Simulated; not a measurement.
All-electron atom: Fl in [Rn] 5f14 6d10 7s2 7p2 (a chosen configuration; the ground configuration is not known).

All-electron calculation, Dirac Kohn-Sham, exchange-only PBE, spin-unpolarised, spherical densities, point nucleus; open shells fill j = l - 1/2 first. Program: a radial shooting solver on a logarithmic mesh with Libxc functionals.

Energy parts (Ry):
total: -99908.2087
kinetic: 150534.0128
electron-nucleus: -284264.4122
Hartree: 35275.2063
exchange: -1453.0156

Orbitals (lengths in bohr, moments of r in powers of bohr; r(max) is where P^2 peaks):
orbital	occ.	eigenvalue (Ry)	<1/r>	r(max)	small-component weight
1s1/2	2	-14918.33	203.5	0.004909	2.20e-01
2s1/2	2	-3060.236	54.77	0.03308	5.45e-02
2p1/2	2	-2962.845	54.24	0.02136	5.46e-02
2p3/2	4	-2072.938	29.37	0.03385	4.03e-02
3s1/2	2	-822.3590	18.86	0.09591	1.91e-02
3p1/2	2	-779.9141	18.62	0.08736	1.90e-02
3p3/2	4	-563.8320	12.00	0.1115	1.48e-02
3d3/2	4	-506.0451	11.90	0.08413	1.47e-02
3d5/2	6	-470.3662	10.98	0.08992	1.38e-02
4s1/2	2	-236.7909	7.927	0.2129	7.46e-03
4p1/2	2	-216.9287	7.762	0.2078	7.34e-03
4p3/2	4	-154.9989	5.521	0.2518	5.71e-03
4d3/2	4	-126.7844	5.353	0.2378	5.47e-03
4d5/2	6	-117.0893	5.025	0.2489	5.15e-03
4f5/2	6	-80.11087	4.815	0.2028	4.79e-03
4f7/2	8	-77.24203	4.693	0.2075	4.66e-03
5s1/2	2	-62.41730	3.641	0.4236	2.85e-03
5p1/2	2	-53.67754	3.507	0.4281	2.73e-03
5p3/2	4	-35.72057	2.642	0.5102	2.06e-03
5d3/2	4	-23.77148	2.441	0.5257	1.82e-03
5d5/2	6	-21.28921	2.305	0.5482	1.69e-03
6s1/2	2	-11.70562	1.626	0.8333	8.76e-04
6p1/2	2	-8.53227	1.502	0.8745	7.71e-04
5f5/2	6	-7.12039	1.947	0.5843	1.26e-03
5f7/2	8	-6.57965	1.896	0.5964	1.21e-03
6p3/2	4	-4.63392	1.131	1.067	5.08e-04
6d3/2	4	-1.16846	0.8698	1.259	3.06e-04
7s1/2	2	-0.92226	0.5893	1.895	1.39e-04
6d5/2	6	-0.85717	0.8003	1.336	2.62e-04
7p1/2	2	-0.30628	0.4464	2.265	7.68e-05
7p3/2	0	-0.07693	0.2619	3.520	2.28e-05

The highest occupied level is 7p1/2 at -4.167 eV. Summed over all electrons, <r^2> = 85.45 bohr^2, which gives a Langevin (diamagnetic) susceptibility term of -67.7 x 10^-6 cm^3/mol.

Run on one thread of a shared host, so times are rough (Intel(R) Xeon(R) Platinum 8488C): 0.31 s of CPU time, 0.34 s wall, 15 iterations on 2728 mesh points.
